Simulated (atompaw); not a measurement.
Pseudopotential generation for chlorine: PAW (atompaw), PBE, scalar-relativistic.

chlorine (Cl), PAW, made with atompaw 4.2.0.5 (PBE, scalar-relativistic). Core [Ne], reference 3s2 3p4.75 (charge +0.25). Waves: 3s (bound): rc 1.40 bohr; 3s channel at -1.05 Ry: rc 1.40 bohr; 3p (bound): rc 1.40 bohr; 3p channel at -0.5 Ry: rc 1.40 bohr. Local part: troulliermartins scheme with l = 2 at 1 Ry, radius 1.40 bohr. Core correction: smooth core density matched at 1.35 bohr. Augmentation charge: sinc compensation charge, radius 0.76 bohr; PAW radius 1.40 bohr; waves and projectors: custom rrkj gramschmidtortho.

All-electron outer shells of the reference configuration (PBE, scalar-relativistic, ld1.x):

```json
{"shell": "2p", "level (eV)": "-194.61", "outermost node (bohr)": "–", "outermost maximum (bohr)": "0.30"}
{"shell": "3s", "level (eV)": "-23.39", "outermost node (bohr)": "0.55", "outermost maximum (bohr)": "1.27"}
{"shell": "3p", "level (eV)": "-11.15", "outermost node (bohr)": "0.53", "outermost maximum (bohr)": "1.43"}
```

Estimate the cutoffs (Ry, on a coarse ladder) from which the occupation-weighted sum of valence levels, in a spherical-Bessel basis at the reference potential, stays within 10 and 1 mRy of its value at 400 Ry.

25 Ry and 40 Ry.

What does a ghost test show?

No extra level below or beside the all-electron valence levels (s, p, d, f tested).

Is the overlap operator S = 1 + Σ q|β⟩⟨β| positive definite (Bessel basis up to 400 Ry)?

Yes: its lowest eigenvalue is 0.40 (s channel).

Which valence shell sets the plane-wave cutoff?

3p: its level needs 30 Ry to come within 1 mRy, against 18 Ry for 3s.

The atompaw run behind this took 0.59 s on one thread (processor not recorded).
